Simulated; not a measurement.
Isomers of C$_{2}$H$_{4}$BFO, relaxed with PBE0-D4/def2-TZVP; electronic energies, one conformer each and not always the lowest. Functionals use def2-TZVPP; CBS adds triple-zeta CCSD(T) − MP2 to the MP2 limit of def2-TZVPP and def2-QZVPP.

Problem. Order them by energy at frozen-core CCSD(T)/CBS, lowest first. (Estimate.)
A. `OC1(F)BC1`
B. `OC1CB1F`
C. `B/C=C(/O)F`
D. `CC1(F)BO1`
E. `CB(F)C=O`

Solution. E (0.0 kcal/mol), D (31.2 kcal/mol), B (33.2 kcal/mol), C (46.9 kcal/mol), A (76.7 kcal/mol).

Problem. How do HF/CBS(def2), B2PLYP, B3LYP-D4, r2SCAN-D4 place them (kcal/mol, against `CB(F)C=O`)? (Estimate.)

Solution. The program gave:
```
      isomer  HF/CBS(def2)  B2PLYP  B3LYP-D4  r2SCAN-D4
 `CC1(F)BO1`          38.3    32.4      32.3       28.5
   `OC1CB1F`          39.2    34.8      34.4       31.4
`B/C=C(/O)F`          46.9    46.1      44.5       42.1
 `OC1(F)BC1`          81.4    78.3      76.9       73.2
```

B3LYP here is the variant with VWN-RPA as its local correlation; programs differ in this.

Wall-clock times of runs on species here (9 atoms): PBE0-D4/def2-TZVPP single point (5 runs), 2.4 to 11 s each; PBE0-D4/def2-TZVP vibrational analysis (5 runs), 1.7 to 5.3 min each. They ran on 2 threads of various AMD EPYC, Arm Neoverse and Intel Xeon processors. The hosts were shared with other jobs. The program was a development build.
